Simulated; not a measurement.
Values are calculated unless marked as measured or tabulated.
Species: C. Configuration: [He] 2s2 2p2.

Code: a radial shooting solver on a logarithmic mesh with Libxc functionals. Model: Dirac Kohn-Sham, PBE, spin-unpolarised, spherical densities, point nucleus; open shells are shared between the two j in proportion to 2j + 1.

Energy parts (eV):
| part | energy |
|---|---|
| total | -1027.633 |
| kinetic | 1024.959 |
| electron-nucleus | -2395.953 |
| Hartree | 481.540 |
| exchange-correlation | -138.179 |

Orbitals (lengths in bohr, moments of r in powers of bohr; <r^-3> diverges for s and p1/2):
| orbital | occ. | eigenvalue (eV) | <r^-3> | <r> | <1/r> |
|---|---|---|---|---|---|
| 1s1/2 | 2 | -273.3756 | - | 0.2706 | 5.648 |
| 2s1/2 | 2 | -13.7506 | - | 1.571 | 0.9211 |
| 2p1/2 | 0.666667 | -5.2911 | - | 1.799 | 0.7687 |
| 2p3/2 | 1.33333 | -5.2824 | 1.710 | 1.800 | 0.7680 |

The highest occupied level is 2p3/2 at -5.282 eV. For comparison, the ionisation energy in NIST's Atomic Spectra Database is 11.260 eV (measured). In exact Kohn-Sham theory the highest level is minus the ionisation energy, but local and semilocal functionals leave it too shallow, through self-interaction and a potential that decays too fast; potentials with the right tail come closer.

Beside tabulated values, note that spin-unpolarised runs miss the spin-polarisation part of the exchange energy of open shells.

Time and hardware: the run behind this took 0.04 s (wall time) on one thread (processor not recorded).
